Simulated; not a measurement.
The numbers below are computed, except where a source is named.
Bk2+, configuration [Rn] 5f7.5 6d1.5 (fractional occupations, a model configuration). Level of theory: scalar-relativistic Kohn-Sham, PBE, spin-polarised, spherical densities, point nucleus; open shells are filled with parallel spins first (spin-orbit coupling, left out, can overturn this in heavy ions) (a radial shooting solver on a logarithmic mesh with Libxc functionals).

Normalised radial functions P(r) = r R(r), r in bohr:

```
   r/bohr * 6p up, o 5f up, + 6d down (the largest magnitude, 0.99, reaches the edge; | marks zero, & curves that meet)
0.0006003                             &
0.0008201                             &
 0.001111                             &
 0.001518                             &
 0.002074                             &
 0.002811                             &
 0.003841                             &*
 0.005205                             &*
 0.007111                             &*
 0.009638                             & *
  0.01317                             &  *
  0.01799                             &   *
  0.02438                             o+   *
   0.0333                             o + *
  0.04514                             |o&
  0.06166                           * | o+
  0.08357                       *     |   &
   0.1142                       *     | +     o
    0.156                            +*           o
   0.2114                        +    |       *     o
   0.2888                        +    |       *  o
   0.3914                         *   o+
   0.5347              o*             |      +
   0.7246    o                  *     |      +
     0.99  o                         +|             *
    1.352        o        +           |                        *
    1.833           +    o            |                     *
    2.504           +           o     |          *
    3.394                +          o |  *
    4.636                       +    o|*
    6.283                           + &
    8.584                             &
```

6p up: eigenvalue -43.085 eV, 4 radial nodes at r = 0.0554, 0.157, 0.359, 0.801 bohr, <r> = 1.62 bohr, 90 % of the charge inside 2.33 bohr. 5f up: eigenvalue -25.205 eV, 1 radial node at r = 0.392 bohr, <r> = 1.15 bohr, 90 % of the charge inside 1.81 bohr. 6d down (empty): eigenvalue -13.901 eV, 3 radial nodes at r = 0.144, 0.379, 0.954 bohr, <r> = 2.57 bohr, 90 % of the charge inside 3.88 bohr.

The run behind this took 0.42 s on one thread (processor not recorded).
